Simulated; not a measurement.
Reaction (substitution at a C–Sn bond): `[OH][SnH]([Cl])[CH2]F` + `[CH3][AlH][SH]` → `[CH3][AlH][S]CF` + `[OH][SnH2][Cl]`

Gas-phase electronic energies from the program, PBE0-D4/def2-TZVP geometries. CBS: MP2 limit from def2 TZ/QZ plus the TZ coupled-cluster correction, frozen cores. This one scheme is used for every species. DFT in def2-TZVPP. B3LYP here is the variant with VWN-RPA as its local correlation; programs differ in this. def2 core potentials past Kr. For Sn outer-core shells are correlated without core-valence functions, which leaves a few kJ/mol of doubt a bond. One conformer a species, not always the lowest.

```csv
level,ΔE (kJ/mol),difference from CCSD(T)/CBS
PBE-D4,18.2,-5.0
r2SCAN-D4,18.7,-4.5
PBE0-D4,17.6,-5.6
B3LYP-D4,20.7,-2.5
ωB97X-V,17.7,-5.5
ωB97M-V,18.7,-4.5
B2PLYP,21.0,-2.2
PBE,18.5,-4.7
r2SCAN,18.6,-4.6
PBE0,17.7,-5.5
B3LYP,21.3,-1.9
HF/def2-TZVPP,17.6,-5.6
MP2/def2-TZVPP,22.5,-0.7
SCS-MP2/def2-TZVPP,21.7,-1.5
CCSD/def2-TZVPP,23.1,-0.1
CCSD(T)/def2-TZVPP,22.3,-0.9
HF/def2-QZVPP,17.2,-6.0
MP2/def2-QZVPP,23.0,-0.2
SCS-MP2/def2-QZVPP,22.1,-1.1
HF/CBS(def2),17.2,-6.0
MP2/CBS(def2),23.5,0.3
CCSD/CBS(def2),24.0,0.8
CCSD(T)/CBS,23.2,0
```

Largest T1 diagnostic among the species: 0.013.

In def2-TZVPP, CCSD(T) changes the Hartree–Fock value by +4.6 kJ/mol (the triples alone add −0.8 kJ/mol) and MP2 changes it by +4.9 kJ/mol.

CCSD(T)/CBS has its own doubt, a few kJ/mol and more with outer-core shells, so smaller differences from it don't rank the levels.

Wall-clock times of runs on species here (6 to 11 atoms): PBE-D4/def2-TZVPP single point (4 runs), 1.8 to 3.5 s each; B97M-V/def2-TZVPP single point (3 runs), 5.5 to 9.5 s each; MP2/def2-QZVPP single point (3 runs), 11 to 21 s each; PBE0-D4/def2-TZVP vibrational analysis (3 runs), 67 s to 2.4 min each. They ran on 2 to 4 threads of Arm Neoverse V1 or Arm Neoverse V2 (where recorded). Some hosts were shared with other jobs. The program was a development build.
